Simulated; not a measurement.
# B2FH4OSi: structure from calculated spectroscopic constants

These gas-phase data were calculated for one isomer of B2FH4OSi at B3LYP-D3(BJ)/def2-SVP (harmonic, unscaled wavenumbers; equilibrium rotational constants with average atomic masses):

| Property | Result |
| --- | --- |
| rotational constants | 7.507, 2.532, 1.967 GHz |
| all wavenumbers above 1500 cm⁻¹ | 2687, 2668, 2575, 2266 |

Candidates:

(1) `B[SiH]OBF`, a doublet
(2) `FBOB[SiH2]`, a doublet
(3) `BOB(F)[SiH2]`, a doublet

Question: Which candidate do the data belong to?

Answer: Candidate (1). 3 modes lie between 2350 and 2900 cm⁻¹, one for each B–H bond, while (2) has 2, (3) has 2.

The same quantities for all candidates:

|  | rotational constants (GHz) | wavenumbers above 1500 cm⁻¹ | E above the lowest, B3LYP-D3(BJ)/def2-SVP (kcal/mol) |
| --- | --- | --- | --- |
| (1) | 7.507, 2.532, 1.967 | 2687, 2668, 2575, 2266 | 7.4 |
| (2) | 13.62, 1.483, 1.407 | 2654, 2582, 2260, 2233, 1568 | 0.0 |
| (3) | 5.573, 2.621, 1.816 | 2652, 2552, 2247, 2223, 1571 | 2.9 |

Each candidate is one conformer. Open shells are spin-unrestricted. Programs: an electronic-structure code.

Cost: 6 timed runs behind this (inputs of 9 atoms) took 47 s to 5.4 min of wall time each (median 1.7 min), on 2 threads of Arm Neoverse V2. Launch command: `dft run input.yaml --threads 2 --pin off --max-ram 4350MiB --events-out events.jsonl --progress --plain --runs-dir runs`. The hosts were shared, and the program was a development build.
